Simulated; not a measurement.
Kr V, 32 electrons, occupied as [Ar] 3d10 4s2 4p2 (the NIST ground configuration). Calculated with a radial shooting solver on a logarithmic mesh with Libxc functionals: Dirac Kohn-Sham, PW91, spin-unpolarised, spherical densities, finite nucleus; open shells fill j = l - 1/2 first; Fermi nuclear charge, rms radius 4.1884 fm.

Spin-orbit splittings of the eigenvalues, e(l+1/2) - e(l-1/2), with zeta = 2 splitting/(2l+1) and mean radii in bohr:

| shell | occ. | splitting (eV) | zeta (eV) | <r> j=l-1/2 | <r> j=l+1/2 |
|---|---|---|---|---|---|
| 2p | 6 | 53.88 | 35.92 | 0.1573 | 0.1613 |
| 3p | 6 | 7.949 | 5.299 | 0.5325 | 0.5429 |
| 3d | 10 | 1.315 | 0.5260 | 0.5498 | 0.5536 |
| 4p | 2 | 0.9904 | 0.6602 | 1.584 | 1.608 |
| 4d | 0 | 0.1104 | 0.04415 | 2.107 | 2.114 |
| 5p | 0 | 0.2801 | 0.1867 | 3.389 | 3.422 |

The calculation behind this took 0.15 s (wall time) on one thread (processor not recorded).
